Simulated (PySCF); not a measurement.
**Unknown compound**

An unknown has the formula C8H11P. Its calculated NMR data are:

1H NMR (500 MHz, computed): δ 8.56 (m, 2H), 2.46 (s, 6H), 2.25 (s, 3H).

13C{1H} NMR (computed): δ 163.0, 147.3, 142.3, 27.6, 18.7.

PySCF calculation with PBE0-D3(BJ)/def2-SVP structure and PBE0/pcSseg-1 with gauge-including orbitals; single conformer, one averaged value for each set of equivalent atoms, relativity neglected, gas phase.

Referencing at the same level of theory: 1H (31.27 ppm), 13C (184.41 ppm) against TMS.

Question: Which candidate is it?
A. C=Cc1c[pH]c(C)c1C
B. Cc1cpcc(C)c1C
C. Cc1ccpc(C)c1C

Answer: B. 

5 carbon signals for 8 carbons: some carbons are equivalent by symmetry or fast rotation. Carbon types of the structure: 3 × C, 2 × CH, 3 × CH3, which accounts for all hydrogens. δC 163.0: aromatic CH. δC 147.3, 142.3: substituted aromatic carbon. δC 27.6, 18.7: methyl carbon on an aromatic ring; saturated and bonded to C and H only. δH 8.56: hydrogen on an aromatic CH; ring-current deshielding. δH 2.46, 2.25: hydrogen on a methyl carbon on an aromatic ring; benzylic-type position, deshielded by the ring.

The others: C=Cc1c[pH]c(C)c1C would give 8 carbon signals, not 5; Cc1ccpc(C)c1C would give 8 carbon signals, not 5.

Splittings by 31P in the carbon and heteronuclear signals aren't shown, as no couplings were computed. Shifts are as computed. Against solution values, carbons near 30 ppm lie about +2 ppm off and those near 130 ppm about +5 ppm. Of 1309 compounds with measured shifts, 239 miss one by over three times the rms of a fit or turn the order of signals round; such compounds aren't used in these exercises. Multiplicities follow the n + 1 count of equivalent neighbours, as no J values were calculated; m marks all less simple cases, F and P coupling included.

Time and hardware: 3 timed runs behind this (PBE0/pcSseg-1 NMR shielding; inputs of 20 atoms) took 30 to 73 s of wall time each, on one thread of various Arm Neoverse and Intel Xeon processors. The hosts were shared with other jobs, which can slow a run.
